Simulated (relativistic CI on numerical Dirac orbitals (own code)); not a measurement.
**One change at a time: Bh⁶⁺**

Base calculation: Dirac-Coulomb-Breit CI, separate exchange-only KLI orbitals for each configuration, a model potential for QED, unscaled Slater integrals.

Configurations in the expansion (outside the closed core [Xe] 4f14 5d10 6s2): 5f¹⁴6p⁶6d, 5f¹⁴6p⁶7s, 5f¹⁴6p⁶6f, 5f¹⁴6p⁶7p, 5f¹⁴6p⁵6d², 5f¹⁴6p⁶6g, 5f¹⁴6p⁶7d, 5f¹⁴6p⁶8s, 5f¹⁴6p⁶8p, 5f¹³6p⁶6d², 5f¹⁴6p⁶5g, 5f¹⁴6p⁶7f, 5f¹³6p⁶6d7s, 5f¹³6p⁶6d5g. Double excitations out of closed p, d and f shells are left out; levels of such configurations are missing from the list, as are those of other unlisted configurations, and high levels can miss mixing partners.

Variants: (1) configuration mixing switched off; (2) one mean potential for all configurations. Shifts of the energy above 5f¹⁴6p⁶6d ²D3/2, in cm⁻¹, for the lowest level and the first level of each name with at least 55 % of one term (blank where a level changes its place among those of its configuration and J or its character, or is not in the variant):

```tsv
Level	Base	Δ(1)	Δ(2)
5f¹⁴6p⁶6d ²D3/2	0	0	0
5f¹⁴6p⁶6d ²D5/2	18630	-4	-142
5f¹⁴6p⁶7s ²S1/2	57465	+19	-53
5f¹⁴6p⁶7p ²P°1/2	131857	+3380	+300
5f¹⁴6p⁶7p ²P°3/2	184851	+1021	+468
5f¹⁴6p⁶6f ²F°5/2	265221	+7982	+586
5f¹⁴6p⁶6f ²F°7/2	267655	+6719	+645
5f¹⁴6p⁶7d ²D3/2	283950	-12	+826
5f¹⁴6p⁵6d² ⁴D°1/2	285530	+736	+712
5f¹⁴6p⁶7d ²D5/2	290917	-9	+825
5f¹⁴6p⁶8s ²S1/2	293008	-31	+894
5f¹³6p⁶6d² ⁴I°13/2	310689	+76	+13575
5f¹⁴6p⁶8p ²P°1/2	324186	+2163	+255
5f¹³6p⁶6d² ⁴H°13/2	324273	+195	+13752
```

At this charge configurations can still be misplaced by up to about 7 % of their energy. Levels and lines within the n = 5 or 6 shells can be off by up to 10 % or somewhat more, and those that change n by about 2 %, since core polarisation is missing. Levels that differ in their count of f electrons can be misplaced by several ten thousand cm⁻¹, since the correlation energy of f electrons is missing or only estimated; rates across such gaps can be off by orders of magnitude.

Ionisation energy from the two ground configurations alone: base 73.9 eV. The NIST ASD value (semi-empirical) is 74.9 eV.

LS names give the leading component of a level, which can be under half, so a name can repeat, a term be missing and a line seem to break the LS rules.

Cost: 3 timed runs behind this took 1 to 3.5 s of wall time each, on one thread of AMD EPYC 7R43 (Zen 3). The hosts were shared, so the times are rough.
